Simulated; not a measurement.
All-electron atom: Sb3+ in [Kr] 4d10 5s2 (the NIST ground configuration).

All-electron calculation, scalar-relativistic Kohn-Sham, revPBE, spin-polarised, spherical densities, finite nucleus; Fermi nuclear charge, rms radius 4.6802 fm. Program: a radial shooting solver on a logarithmic mesh with Libxc functionals.

Energy parts (Ry):
part                        energy
total                 -12959.45475
kinetic                13553.75499
electron-nucleus      -31238.27326
Hartree                 5064.17547
exchange-correlation    -339.11195

Orbitals (lengths in bohr, moments of r in powers of bohr; <r^-3> diverges for s and p1/2):
| orbital | occ. | eigenvalue (Ry) | <r^-3> |
|---|---|---|---|
| 1s | 2 | -2229.569 | - |
| 2s | 2 | -341.1308 | - |
| 2p | 6 | -306.4587 | 5036 |
| 3s | 2 | -68.63191 | - |
| 3p | 6 | -57.32909 | 942.9 |
| 3d | 10 | -40.09000 | 129.8 |
| 4s | 2 | -13.10321 | - |
| 4p | 6 | -9.64359 | 174.4 |
| 4d | 10 | -4.61109 | 17.15 |
| 5s | 2 | -2.84801 | - |
| 5p | 0 | -2.11018 | 20.70 |
| 5d | 0 | -1.20865 | 1.495 |

The highest occupied level is 5s at -38.749 eV. The density falls to 0.001 e/bohr^3 at r = 3.45 bohr.

Timing: the calculation behind this took 0.24 s of wall time on one thread (processor not recorded).
